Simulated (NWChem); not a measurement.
Molecule: AlH2SClF2; SMILES of its parts S.[F][Al]([F])[Cl]

```xyz
7

Al     0.6043     0.2662    -0.0132
F      1.4239     0.0890    -1.4427
F      1.4280    -0.1186     1.3754
Cl    -0.8928     1.7553     0.1283
S     -0.8305    -1.7801    -0.1929
H      0.1230    -2.7067     0.0437
H     -1.3046    -1.8120     1.0702
```
Atoms are numbered in this order, from 1.

Level: B3LYP/6-31G* (spherical d) (NWChem), optimised geometry, unscaled harmonic frequencies. 

| frequency (cm⁻¹) | IR intensity (km/mol) |
|---|---|
| 72 | 8.0 |
| 99 | 1.3 |
| 120 | 13.4 |
| 190 | 10.1 |
| 194 | 10.5 |
| 234 | 21.1 |
| 308 | 155.2 |
| 473 | 87.0 |
| 510 | 20.7 |
| 566 | 13.7 |
| 806 | 138.3 |
| 930 | 108.2 |
| 1247 | 0.4 |
| 2691 | 0.9 |
| 2710 | 1.1 |

```json
{
  "zero_point_energy": "15.9 kcal/mol",
  "thermal correction to the enthalpy at 298.15 K (with zero-point energy)": "21.5 kcal/mol",
  "heat capacity Cv": "23.9 cal/(mol K)",
  "entropy at 298.15 K and 1 atm (symmetry number 1)": "89.5 cal/(mol K)",
  "dipole_moment": "5.07 D"
}
```

Rigid rotor and harmonic oscillator; modes under 100 cm⁻¹ make the entropy uncertain.
